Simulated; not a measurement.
Two structures of CH5F2Si (charge -1), closed shell, reached by relaxing down either side of one saddle point (PBE0-D4/def2-TZVPD). Energies are electronic, without zero-point energy. Basis: def2-TZVPPD and def2-QZVPPD; cores frozen in the correlated methods. Extrapolation: Hartree–Fock as exp(−7.88 √X), correlation as X^−2.97. First:

```
9
angstrom
F -1.2416 -1.3792 1.1179
C -0.9908 -0.3927 0.1367
Si 0.7790 0.3121 -0.1110
F 1.4814 -0.6535 1.1197
H -1.3215 -0.8121 -0.8224
H -1.6585 0.4497 0.3600
H 0.0291 1.1715 -1.2417
H 1.2133 1.5814 0.5912
H 1.7094 -0.2772 -1.1503
```

Second:

F1  (-1.708, 0.723, -0.177)
C2  (0.018, -0.879, 0.630)
Si3  (0.023, 0.687, -0.499)
F4  (1.257, -1.517, 0.843)
H5  (-0.657, -1.633, 0.206)
H6  (-0.378, -0.617, 1.618)
H7  (-0.273, 0.579, -1.981)
H8  (0.145, 2.075, 0.096)
H9  (1.573, 0.583, -0.736)
(Å)

Q: Which bonds change from the first to the second?

A: [CH₅F₂Si ([F][CH2][SiH3][F])]⁻ → [CH₅F₂Si ([F][CH2][SiH3][F])]⁻; bonds formed: F1–Si3, C2–F4; bonds broken: F1–C2, Si3–F4.

Q: Give the saddle point's structure and its height above each. (Judge from chemistry; the value comes from the calculation.)

A: By the calculation: 72.20 kcal/mol above the first and 72.05 kcal/mol above the second (CCSD(T) at an estimated basis limit (MP2 extrapolated from triple and quadruple zeta, plus CCSD(T) − MP2 in triple zeta)).
```xyz
9
angstrom
F -1.6786 -1.7482 1.3843
C -0.7953 -0.2302 0.0196
Si 0.8091 0.5881 -0.3969
F 0.7805 -0.6879 0.9575
H -1.2003 -1.0884 -0.5017
H -1.5391 0.1827 0.6894
H 0.3944 1.5467 -1.5388
H 1.3754 1.6151 0.5328
H 1.8539 -0.1778 -1.1461
```

No T1 diagnostic of these runs exceeds 0.028.

Labels in which every atom is bracketed show which atoms are joined, not bond orders.

For scale, one of the runs: CCSD(T)/def2-TZVPPD, 250 basis functions, launched by `dft run in.yaml --threads 4 --pin off --events-out ev --progress --plain --max-ram 9574MiB`. The run took 2.3 min on 4 CPU threads of an Arm Neoverse V1 (shared host), with 5.4 GiB of host memory at its peak.
